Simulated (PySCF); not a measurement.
## Spinor energies of Sg(84+) (seaborgium, charge +84)

Start: [Ar] 3d4; 3d3/2 filled at m_j = -3/2, -1/2, +1/2, +3/2. Calculated with PySCF 2.14 in an even-tempered Gaussian basis (14 s from 36 bohr⁻², ratio 2.8; 13 p from 47 bohr⁻², ratio 2.8; 8 d from 47 bohr⁻², ratio 2.8; 3 f from 150 bohr⁻², ratio 3): generalised Hartree-Fock with the X2C-1e Hamiltonian and a Gaussian nucleus; one run each with spin-orbit coupling (SO) switched off, then screened by Boettger's factors.

```tsv
spinor shell	electrons	ε, spin-free (eV)	ε, screened SO (eV)	weight of nominal j (screened SO)	rms radius, screened SO (bohr)
1s1/2	2	-173416.9	-173194.0	1.000	0.0120
2s1/2	2	-40334.1	-40252.1	1.000	0.0489
2p1/2	2	-33172.5	-39300.5	1.000	0.0403
2p3/2	4	-33172.5	-31238.5	1.000	0.0515
3s1/2	2	-15356.9	-15330.8	1.000	0.122
3p1/2	2	-13332.1	-14960.4	1.000	0.115
3d3/2	4	-12126.2	-12338.1	1.000	0.114
```

Q: Where does 3p3/2 lie, and what is the 3p spin-orbit splitting (screened SO)?

A: At -12792.8 eV, 2167.6 eV above 3p1/2.

| quantity | spin-free | screened SO |
| --- | --- | --- |
| E (hartree) | -31723.02272 | -31983.62982 |
| M_J | 0 | 0 |
| ⟨J²⟩ | 4.000 | 0.000 |
| ⟨L²⟩ | 6.000 | 2.730 |
| ⟨S²⟩ | 6.000 | 2.730 |

Breit and QED terms are absent; they matter most for the inner s and p1/2 levels.

Densities and radii are taken from the X2C orbitals without a picture-change correction, which distorts them close to the nucleus.

Without spin-orbit coupling the j labels of p, d and f shells carry no meaning; the spin-free column gives the mean over the occupied spinors of each nl shell, and its ⟨J²⟩ belongs to a mixture of degenerate components.

Cost: of two timed runs behind this, the shorter took 5.6 s of wall time and the longer 9.5 s, on one thread of Intel Xeon Platinum 8375C. The hosts were shared, so the times are rough. Work shared with other runs, such as the integrals, isn't counted.
